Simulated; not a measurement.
The numbers below are computed, except where a source is named.
Sm VI, 57 electrons, occupied as [Xe] 4f(5/2: 2, 7/2: 0) 6s1 (not the ground configuration). Code: a radial shooting solver on a logarithmic mesh with Libxc functionals. Model: Dirac Kohn-Sham, BLYP, spin-unpolarised, spherical densities, finite nucleus; Fermi nuclear charge, rms radius 5.0819 fm.

Unscreened Slater integrals over Kohn-Sham orbitals (hartree). Large and small components are both included. Empty in this configuration: 4f7/2.

integral,value
"F0(6s1/2,6s1/2)",0.33888
"F0(6s1/2,5p3/2)",0.40547
"G1(6s1/2,5p3/2)",0.040183
"F0(6s1/2,4f5/2)",0.43991
"G3(6s1/2,4f5/2)",0.021043
"F0(6s1/2,5p1/2)",0.40857
"G1(6s1/2,5p1/2)",0.036780
"F0(6s1/2,4f7/2)",0.43964
"G3(6s1/2,4f7/2)",0.021191
"F0(5p3/2,5p3/2)",0.62131
"F2(5p3/2,5p3/2)",0.33775
"F0(5p3/2,4f5/2)",0.74922
"F2(5p3/2,4f5/2)",0.25746
"G2(5p3/2,4f5/2)",0.11137
"G4(5p3/2,4f5/2)",0.092135
"F0(5p3/2,5p1/2)",0.63453
"G2(5p3/2,5p1/2)",0.34194
"F0(5p3/2,4f7/2)",0.74828
"F2(5p3/2,4f7/2)",0.25872
"G2(5p3/2,4f7/2)",0.11297
"G4(5p3/2,4f7/2)",0.093254
"F0(4f5/2,4f5/2)",1.1962
"F2(4f5/2,4f5/2)",0.58806
"F4(4f5/2,4f5/2)",0.37311
"F0(4f5/2,5p1/2)",0.77657
"G2(4f5/2,5p1/2)",0.12767
"F0(4f5/2,4f7/2)",1.1920
"F2(4f5/2,4f7/2)",0.58612
"F4(4f5/2,4f7/2)",0.37190
"G2(4f5/2,4f7/2)",0.58482
"G4(4f5/2,4f7/2)",0.37111
"G6(4f5/2,4f7/2)",0.26821
"F0(5p1/2,5p1/2)",0.64903
"F0(5p1/2,4f7/2)",0.77553
"G4(5p1/2,4f7/2)",0.10507
"F0(4f7/2,4f7/2)",1.1879
"F2(4f7/2,4f7/2)",0.58423
"F4(4f7/2,4f7/2)",0.37072
"F6(4f7/2,4f7/2)",0.26792

The run behind this took 0.15 s of wall time on one thread (processor not recorded).
